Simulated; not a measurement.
Ionisation of the hassium ion Hs3+, [Rn] 5f14 6d4 7s1, to [Rn] 5f14 6d4 as the strength of local exchange is varied. All-electron calculation, Dirac Kohn-Sham, Slater X-alpha exchange (alpha = 2/3 is LDA exchange), no correlation, spin-unpolarised, spherical densities, finite nucleus; open shells fill j = l - 1/2 first; Fermi nuclear charge, rms radius 5.97 fm (estimated from 0.836 A^(1/3) + 0.57 fm). Program: a radial shooting solver on a logarithmic mesh with Libxc functionals.

| alpha | E(Hs3+) (hartree) | exchange (hartree) | IE (eV) | -e of the level emptied (eV) | <r> of it (bohr) |
|---|---|---|---|---|---|
| 0.569 | -42736.4357 | -527.3663 | 35.504 | 30.985 (7s1/2) | 2.440 |
| 0.667 | -42827.3646 | -619.5503 | 36.647 | 32.113 (7s1/2) | 2.405 |
| 0.684 | -42843.1582 | -635.5819 | 36.847 | 32.311 (7s1/2) | 2.399 |
| 0.747 | -42901.7398 | -695.0973 | 37.593 | 33.048 (7s1/2) | 2.377 |
| 0.91 | -43053.6894 | -849.8438 | 39.551 | 34.990 (7s1/2) | 2.321 |
| 1.027 | -43163.0968 | -961.5971 | 40.983 | 36.415 (7s1/2) | 2.283 |

NIST Atomic Spectra Database: 37.7 +/- 0.5 eV (semi-empirical). The Delta-SCF value meets it near alpha = 0.76. Spin polarisation and multiplet splitting are left out, so open shells lie too high by an amount that depends on their filling.

Beside tabulated values, note that spin-unpolarised runs miss the spin-polarisation part of the exchange energy of open shells.

Timing: 12 timed runs behind this took 0.26 to 0.27 s of wall time each (median 0.27 s), on one thread (processor not recorded).
